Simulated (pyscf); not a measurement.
**Group migration: `[O]=[Hf]([OH])[O][SiH3]` → `[O]=[Hf]([OH])[O][SiH3]`**

Gas phase, singlet surface, charge 0. Bonds broken: O1–Si5. Bonds formed: O3–Si5. Optimised with ωB97X-D3(BJ)/def2-SVP in PySCF.

Transition state (Å):

```xyz
9

O     -1.5554     0.0501    -0.4672
Hf     0.2850    -0.0416    -0.3159
O      0.0325     0.8209     1.3006
O      1.0074    -1.8417    -0.1781
Si    -1.8886     1.0105     1.1808
H      1.0207    -2.7325     0.1742
H     -3.1048     1.5363     0.4493
H     -2.3047    -0.1206     2.0540
H     -1.6688     2.2397     2.0359
```

One imaginary mode, 398i cm⁻¹; descent along it reached the two sides named.

```json
[
 {"bond": "O1–Si5", "change": "breaks", "reactant side (Å)": "1.659", "saddle": "1.936", "product side": "4.1"},
 {"bond": "O3–Si5", "change": "forms", "reactant side (Å)": "4.1", "saddle": "1.934", "product side": "1.659"}
]
```

Electronic energies relative to the reactant's lowest minimum found (kcal/mol):

| level | barrier | reaction energy | reverse barrier |
|---|---|---|---|
| ωB97X-D3(BJ)/def2-TZVP | 29.1 | 0.0 | 29.1 |
| PBE/def2-TZVP | 26.6 | 0.0 | 26.6 |
| r²SCAN/def2-TZVP | 28.4 | 0.0 | 28.4 |
| B3LYP-D3(BJ)/def2-TZVP | 32.8 | 0.0 | 32.8 |
| PBE0-D3(BJ)/def2-TZVP | 29.2 | 0.0 | 29.2 |
| M06-2X/def2-TZVP | 32.2 | 0.0 | 32.2 |
| ωB97M-D3(BJ)/def2-TZVP | 32.1 | 0.0 | 32.1 |
| HF/def2-TZVP | 45.5 | 0.0 | 45.5 |

With ωB97M-D3(BJ)/def2-TZVP energies and thermal terms (ideal gas, 1 atm, RRHO with modes under 100 cm⁻¹ raised to 100, one conformer, R ln 2 for rigid chiral ones), in kcal/mol:

| T (K) | ΔH‡ | ΔG‡ | ΔH | ΔG |
|---|---|---|---|---|
| 298 | 31.2 | 33.1 | 0.0 | 0.0 |
| 600 | 30.6 | 35.3 | 0.0 | 0.0 |
| 1200 | 29.5 | 40.4 | 0.0 | 0.0 |

At the saddle silicon bridges O1 and O3, which are both bound to hafnium; the short Hf–Si contact there follows from this ring. One saddle was located; it need not be the lowest between these sides. Elements past Kr carry the def2 core potentials, without spin-orbit coupling.
